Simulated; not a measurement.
## Redistribution: CHClF2 + CHBr2I → CHF2I + CHBr2Cl

Species: CHClF2 (difluorochloromethane) `FC(F)Cl`, singlet; CHBr2I (dibromoiodomethane) `BrC(Br)I`, singlet; CHF2I (difluoroiodomethane) `FC(F)I`, singlet; CHBr2Cl (chlorodibromomethane) `ClC(Br)Br`, singlet. The partners trade Cl for I; both sit on C, so the bond types are kept.

Shapes, held fixed at every level: PBE0-D4/def2-TZVP. Programs: an electronic-structure code. The zero-point and thermal change to 298 K, harmonic and unscaled (PBE0-D4/def2-TZVP), is -0.3 kJ/mol.

```
              level                    kind  ΔH(298 K) (kJ/mol)  less CCSD(T)/def2-TZVPP
        HF/def2-SVP            Hartree–Fock               +27.7                     +7.1
  PBE-D4/def2-TZVPP                     GGA               +12.1                     -8.5
B3LYP-D4/def2-TZVPP           global hybrid               +14.2                     -6.4
 PBE0-D4/def2-TZVPP           global hybrid               +15.8                     -4.8
 wB97X-V/def2-TZVPP  range-separated hybrid               +17.0                     -3.6
      CCSD/def2-SVP   coupled cluster or CI               +25.7                     +5.1
 CCSD(T)/def2-TZVPP   coupled cluster or CI               +20.6                      0.0
```

The highest level, CCSD(T)/def2-TZVPP, gives ΔH(298 K) = +20.6 kJ/mol; the levels span +12.1 to +27.7. The column of differences is taken from that level and isn't an error. No measured value is set beside it here. For atoms past krypton def2 sets carry core potentials with scalar relativity. Relativity is left out for Br. Outer-core shells of Br, I are correlated, in sets that cover them unevenly.

Timing: 28 timed runs behind this (inputs of 5 atoms) took 0.95 to 51 s of wall time each (median 3.7 s), on 2 to 4 threads of Arm Neoverse V1 or Arm Neoverse V2 (where recorded). Among them: PBE-D4/def2-TZVPP single point (4 runs), 1.4 to 1.9 s each; PBE0-D4/def2-TZVP vibrational analysis (4 runs), 28 to 51 s each. The times give a sense of scale, and aren't a controlled comparison. Some hosts were shared with other jobs. The program was a development build.
